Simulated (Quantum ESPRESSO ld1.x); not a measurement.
Values are calculated unless marked as measured or tabulated.
Fr II, configuration [Hg] 6p5.5 6d0.5 (fractional occupations, a model configuration).

Level of theory: non-relativistic Kohn-Sham, LDA (Slater exchange, Perdew-Zunger correlation), spin-polarised, spherical densities, point nucleus; open shells are filled with parallel spins first; relativity is left out, which matters for an element this heavy (ld1.x of Quantum ESPRESSO 7.5).

Energy parts (hartree):
part                       energy
total                 -22469.9263
kinetic                22463.2518
electron-nucleus      -53361.7988
Hartree                 8817.1937
exchange-correlation    -388.5731

Orbitals (lengths in bohr, moments of r in powers of bohr):
1s up: occ. 1; eigenvalue (hartree) -3283.50; <r^2> 0.0004043; <r^4> 4.115e-07
1s down: occ. 1; eigenvalue (hartree) -3283.50; <r^2> 0.0004043; <r^4> 4.115e-07
2s up: occ. 1; eigenvalue (hartree) -561.966; <r^2> 0.006237; <r^4> 0.00006504
2s down: occ. 1; eigenvalue (hartree) -561.966; <r^2> 0.006237; <r^4> 0.00006504
2p up: occ. 3; eigenvalue (hartree) -542.650; <r^2> 0.004585; <r^4> 0.00004043
2p down: occ. 3; eigenvalue (hartree) -542.650; <r^2> 0.004585; <r^4> 0.00004043
3s up: occ. 1; eigenvalue (hartree) -138.195; <r^2> 0.03796; <r^4> 0.002136
3s down: occ. 1; eigenvalue (hartree) -138.195; <r^2> 0.03796; <r^4> 0.002136
3p up: occ. 3; eigenvalue (hartree) -128.843; <r^2> 0.03473; <r^4> 0.001864
3p down: occ. 3; eigenvalue (hartree) -128.842; <r^2> 0.03473; <r^4> 0.001864
3d up: occ. 5; eigenvalue (hartree) -111.321; <r^2> 0.02643; <r^4> 0.001207
3d down: occ. 5; eigenvalue (hartree) -111.320; <r^2> 0.02643; <r^4> 0.001207
4s up: occ. 1; eigenvalue (hartree) -33.0959; <r^2> 0.1750; <r^4> 0.04364
4s down: occ. 1; eigenvalue (hartree) -33.0953; <r^2> 0.1750; <r^4> 0.04364
4p up: occ. 3; eigenvalue (hartree) -28.8831; <r^2> 0.1769; <r^4> 0.04561
4p down: occ. 3; eigenvalue (hartree) -28.8824; <r^2> 0.1769; <r^4> 0.04560
4d up: occ. 5; eigenvalue (hartree) -21.0474; <r^2> 0.1791; <r^4> 0.04954
4d down: occ. 5; eigenvalue (hartree) -21.0467; <r^2> 0.1791; <r^4> 0.04954
4f up: occ. 7; eigenvalue (hartree) -10.2856; <r^2> 0.1788; <r^4> 0.05832
4f down: occ. 7; eigenvalue (hartree) -10.2848; <r^2> 0.1788; <r^4> 0.05831
5s up: occ. 1; eigenvalue (hartree) -6.74318; <r^2> 0.7874; <r^4> 0.8762
5s down: occ. 1; eigenvalue (hartree) -6.74131; <r^2> 0.7873; <r^4> 0.8758
5p up: occ. 3; eigenvalue (hartree) -5.20676; <r^2> 0.8793; <r^4> 1.117
5p down: occ. 3; eigenvalue (hartree) -5.20476; <r^2> 0.8790; <r^4> 1.116
5d up: occ. 5; eigenvalue (hartree) -2.59389; <r^2> 1.190; <r^4> 2.192
5d down: occ. 5; eigenvalue (hartree) -2.59105; <r^2> 1.188; <r^4> 2.183
6s up: occ. 1; eigenvalue (hartree) -1.06648; <r^2> 4.323; <r^4> 27.31
6s down: occ. 1; eigenvalue (hartree) -1.05363; <r^2> 4.310; <r^4> 27.17
6p up: occ. 3; eigenvalue (hartree) -0.68501; <r^2> 5.806; <r^4> 51.20
6p down: occ. 2.5; eigenvalue (hartree) -0.67089; <r^2> 5.797; <r^4> 51.14
6d up: occ. 0.5; eigenvalue (hartree) -0.20702; <r^2> 15.43; <r^4> 409.8
6d down: occ. 0; eigenvalue (hartree) -0.19365; <r^2> 15.92; <r^4> 443.9

The highest occupied level is 6d up at -5.633 eV. The density falls to 0.001 e/bohr^3 at r = 4.42 bohr. Virial ratio -V/T = 2.00030.

Cost: the run behind this needed 0.76 s on one thread (processor not recorded).
